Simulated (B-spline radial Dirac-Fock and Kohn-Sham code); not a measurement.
Core and valence levels of Cf²⁰⁺

System: the Cf²⁰⁺ ion in the configuration [Xe] 4f14 5d10; nuclear rms radius 5.8435 fm (A = 251).

The computed values come from an atomic code on a B-spline grid: relaxed Dirac-Fock hole states (ΔSCF) with Breit and QED corrections and a finite nucleus. Correlation and solid-state effects are left out. Energies are counted from the vacuum level.

All terms are in eV, carry their sign (relaxation lowers the binding energy) and add up to the binding energy; ⟨r⟩ is the mean radius of the orbital in the initial state.

```
  subshell  −ε (Koopmans)  relaxation    Breit  self-energy  vacuum polarisation  binding energy  ⟨r⟩ (bohr)
    K (1s)       136413.6     -101.23  -599.91      -443.77               122.10        135390.8       0.012
   L1 (2s)        26664.2      -56.72   -77.19       -75.92                20.38         26474.8       0.051
L2 (2p1/2)        25759.9      -63.07  -127.89        -9.21                 3.03         25562.8       0.041
L3 (2p3/2)        20488.9      -55.58   -64.70        -7.09                -0.57         20361.0       0.052
   M1 (3s)         7281.7      -28.57   -15.79       -17.87                 4.83          7224.3       0.133
M2 (3p1/2)         6868.9      -30.33   -26.46        -2.66                 0.80          6810.2       0.125
M3 (3p3/2)         5622.5      -26.31   -12.54        -1.95                -0.18          5581.5       0.145
M4 (3d3/2)         4982.7      -30.20   -11.44         1.05                -0.20          4941.9       0.124
M5 (3d5/2)         4741.3      -28.92    -7.62         0.45                -0.19          4705.1       0.130
   N1 (4s)         2286.2       -9.90    -3.88        -4.90                 1.34          2268.8       0.288
N2 (4p1/2)         2095.2      -10.14    -6.55        -0.65                 0.22          2078.1       0.285
N3 (4p3/2)         1754.5       -8.25    -2.70        -0.47                -0.06          1743.0       0.322
N4 (4d3/2)         1453.2       -8.65    -2.14         0.31                -0.06          1442.6       0.316
N5 (4d5/2)         1391.5       -8.11    -1.19         0.16                -0.06          1382.3       0.327
N6 (4f5/2)          993.8       -9.17    -0.27         0.29                -0.05           984.6       0.311
N7 (4f7/2)          977.1       -8.88     0.16         0.23                -0.04           968.6       0.316
   O1 (5s)          853.0       -1.81    -1.04        -1.35                 0.37           849.2       0.584
O2 (5p1/2)          771.4       -1.75    -1.68        -0.16                 0.06           767.8       0.599
O3 (5p3/2)          679.7       -1.30    -0.65        -0.11                -0.02           677.6       0.664
O4 (5d3/2)          552.3       -1.17    -0.43         0.09                -0.02           550.8       0.706
O5 (5d5/2)          537.3       -1.04    -0.21         0.05                -0.02           536.1       0.726
```

For the deepest level, K (1s), the Breit terms make up -0.443 % of the binding energy, QED -0.238 % and orbital relaxation -0.075 %.

Going to the tabulated ground configuration of the next ion removes an electron from O5 (5d5/2), computed at 536.1 eV. NIST lists 536 ± 4 eV as the ionisation energy of this species (theoretical), -0.09 eV from the computed value, within the stated uncertainty.
